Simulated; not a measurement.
All-electron atom: neutral phosphorus in [Ne] 3s2 3p3 (the NIST ground configuration). All-electron calculation, Dirac Kohn-Sham, PBE, spin-unpolarised, spherical densities, point nucleus; open shells fill j = l - 1/2 first. Program: a radial shooting solver on a logarithmic mesh with Libxc functionals.

Radial electron density D(r) = 4 pi r^2 rho(r):

```
   r/bohr * D(r) (the largest magnitude, 17.1, reaches the edge; | marks zero)
  0.00488 | *
 0.006253 |  *
 0.008013 |    *
  0.01027 |      *
  0.01316 |          *
  0.01686 |               *
  0.02161 |                     *
  0.02769 |                             *
  0.03548 |                                      *
  0.04547 |                                               *
  0.05827 |                                                     *
  0.07467 |                                                      *
  0.09569 |                                                  *
   0.1226 |                                          *
   0.1571 |                                   *
   0.2014 |                                   *
    0.258 |                                          *
   0.3307 |                                                  *
   0.4237 |                                                 *
    0.543 |                                     *
   0.7014 |                     *
   0.8988 |         *
    1.152 |      *
    1.476 |       *
    1.891 |       *
    2.424 |     *
    3.106 |  *
     3.98 |*
      5.1 *
    6.536 *
    8.376 *
```

D(r) has 3 maxima, at r = 0.0700, 0.370, 1.65 bohr, and minima at 0.179, 1.16 bohr, inside which lie 2.20, 10.37 electrons.

The run behind this needed 0.08 s of wall time on one thread of Arm Neoverse V2. The host was shared with other jobs.
